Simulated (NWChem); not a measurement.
System meant: bifluoride (HF$_{2}$ anion); SMILES of its parts F.[F-]

Here is an NWChem input.

```
start job
memory heap 200 mb stack 900 mb global 1100 mb
charge -1
geometry units angstroms noautoz
  F      0.000000     0.000000    -1.150289
  H      0.000000     0.000000     0.000000
  F      0.000000     0.000000     1.150289
end
basis spherical
  * library def2-svp
end
dft
  xc b3lyp
  iterations 4
  mulliken
end
task dft energy
```

End of the output:

```
    Atom       Charge   Shell Charges
 -----------   ------   -------------------------------------------------------
    1 F    9     9.49   1.98  1.01  0.85  3.26  2.40  0.00
    2 H    1     1.02   0.44  0.23  0.35
    3 F    9     9.49   1.98  1.01  0.85  3.26  2.40  0.00

 center of mass
 --------------
 x =   0.00000000 y =   0.00000000 z =   0.00000000

 moments of inertia (a.u.)
 ------------------
         179.538928073218           0.000000000000           0.000000000000
           0.000000000000         179.538928073218           0.000000000000
           0.000000000000           0.000000000000           0.000000000000

     Multipole analysis of the density
     ---------------------------------

     L   x y z        total         alpha         beta         nuclear
     -   - - -        -----         -----         ----         -------
     0   0 0 0     -1.000000    -10.000000    -10.000000     19.000000

     1   1 0 0     -0.000000     -0.000000     -0.000000      0.000000
     1   0 1 0     -0.000000     -0.000000     -0.000000      0.000000
     1   0 0 1      0.000000      0.000000      0.000000      0.000000

     2   2 0 0     -8.368539     -4.184269     -4.184269      0.000000
     2   1 1 0     -0.000000     -0.000000     -0.000000      0.000000
     2   1 0 1     -0.000000     -0.000000     -0.000000      0.000000
     2   0 2 0     -8.368539     -4.184269     -4.184269      0.000000
     2   0 1 1     -0.000000     -0.000000     -0.000000      0.000000
     2   0 0 2    -14.897221    -49.974569    -49.974569     85.051918

 ------------------------------------------------------------------------
 dft energy failed                                                                                  0
 ------------------------------------------------------------------------
 ------------------------------------------------------------------------
  current input line :
    17: task dft energy
 ------------------------------------------------------------------------
 ------------------------------------------------------------------------
 This type of error is most commonly associated with calculations not reaching convergence criteria
 ------------------------------------------------------------------------
 For more information see the NWChem manual at https://nwchemgit.github.io

0:dft energy failed:Received an Error in Communication
```

Find the fault in this run and fix the input.

The run did not converge; its last values are not results. Cause: the SCF was allowed too few iterations. This input runs:
```
start job
memory heap 200 mb stack 900 mb global 1100 mb
charge -1
geometry units angstroms noautoz
  F      0.000000     0.000000    -1.150289
  H      0.000000     0.000000     0.000000
  F      0.000000     0.000000     1.150289
end
basis spherical
  * library def2-svp
end
dft
  xc b3lyp
  iterations 150
  mulliken
end
task dft energy
```
It converges to -200.14834 Ha (B3LYP/def2-SVP).
